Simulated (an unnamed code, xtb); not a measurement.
# Relative energy of two isomers of CH8GeOSSi

Structure I is `C[O][GeH2][SiH2]S`, a singlet and structure II is `C[O][Ge@@H]([SiH3])[SH]`, a singlet. Both are isolated molecules in the gas phase, relaxed with B3LYP-D3(BJ)/def2-SVP, each in the lowest conformer that the search found.

Quicker runs give these differences E(II) − E(I): GFN2-xTB −0.333 eV; HF/STO-3G −0.081 eV (at GFN2-xTB geometries); r2SCAN-D4/def2-SVP −0.222 eV (at GFN2-xTB geometries).

**Question.** Estimate E(II) − E(I) at the level CCSD(T)/def2-SVP + ΔMP2/def2-TZVPP.

**Answer.** Calculated at CCSD(T)/def2-SVP + ΔMP2/def2-TZVPP: E(II) − E(I) = −0.140 eV, so structure II lies lower.

Level by level:

```
                             level               geometry  E(II) − E(I) (eV)  departure from the last row (eV)  job, with rough time for the two
                          GFN2-xTB               GFN2-xTB              −0.333                            −0.193                      optimisation
                         HF/STO-3G               GFN2-xTB              −0.081                            +0.060               single point, 0.8 s
                r2SCAN-D4/def2-SVP               GFN2-xTB              −0.222                            −0.081               single point, 4.6 s
             B3LYP-D3(BJ)/def2-SVP  B3LYP-D3(BJ)/def2-SVP              −0.163                            −0.023                optimisation, 89 s
                       HF/def2-SVP  B3LYP-D3(BJ)/def2-SVP              −0.143                            −0.003           part of the CCSD(T) run
                      MP2/def2-SVP  B3LYP-D3(BJ)/def2-SVP              −0.170                            −0.030           part of the CCSD(T) run
                  CCSD(T)/def2-SVP  B3LYP-D3(BJ)/def2-SVP              −0.165                            −0.025                      single point
CCSD(T)/def2-SVP + ΔMP2/def2-TZVPP  B3LYP-D3(BJ)/def2-SVP              −0.140                                                  single point, 53 s
```

As drawn, II has 1 Ge–S, 1 Si–H in place of 1 S–Si, 1 Ge–H.

The levels shown agree on the order. The largest departure from CCSD(T)/def2-SVP + ΔMP2/def2-TZVPP is that of GFN2-xTB, 0.193 eV. The last row adds to CCSD(T) the change of the MP2 difference between the two basis sets, here +0.025 eV.

With thermal terms from frequencies at re-optimised GFN2-xTB minima (ideal gas, soft modes damped towards free rotors, one conformer each, 298.15 K, 1 atm): on the last row, ΔE + ΔZPE = −0.162, ΔH = −0.146, ΔG = −0.184 eV.

The correlated steps freeze 21 core orbitals; the filled d shell of Ge is correlated, in a basis made for valence electrons. Mirror images aren't counted in ΔG. Run with the unnamed code, xtb 6.7.1; the last row on 2 threads of Intel(R) Xeon(R) 6975P-C (Granite Rapids) on a shared host.
